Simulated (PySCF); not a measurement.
## A small calculation by hand: dipole moment from atomic charges

Al(H)3(NH3) (AlH6N), SMILES N.[AlH3] (of its parts, which are bonded in the computed structure), neutral, multiplicity 1. Atoms are numbered in the order given.

```xyz
8

Al     0.0000     0.0000     0.8048
H      1.3703     0.7912     1.0625
H     -1.3703     0.7912     1.0625
H      0.0000    -1.5823     1.0625
N      0.0000     0.0000    -1.2559
H     -0.8205    -0.4737    -1.6197
H      0.8205    -0.4737    -1.6197
H      0.0000     0.9474    -1.6197
```
Charge 0, spin multiplicity 1.

Geometry optimised at PBE0-D3(BJ)/def2-TZVP.

Charges (e) from M06-2X/def2-TZVPD (PySCF):

```
atom     IAO  ESP fit
----  ------  -------
Al1    0.468    0.694
H2    -0.242   -0.314
H3    -0.242   -0.314
H4    -0.242   -0.315
N5    -0.633   -0.749
H6     0.296    0.333
H7     0.296    0.333
H8     0.296    0.333
```

The dipole moment of the full density is 5.36 D.

**Question.** What dipole moment does each set of point charges give, and which comes closer to that of the density?

**Answer.** 
μ = Σ q r, and 1 e Å = 4.8032 D.
IAO: Σ q r = (0.000, 0.000, -1.038) e Å, |μ| = 4.99 D.
ESP fit: Σ q r = (0.000, 0.002, -1.121) e Å, |μ| = 5.38 D.
ESP fit comes closer in size. Point charges leave out the atoms' own dipoles (lone pairs, polarised bonds); fits to the potential absorb them, partitions of the density don't.
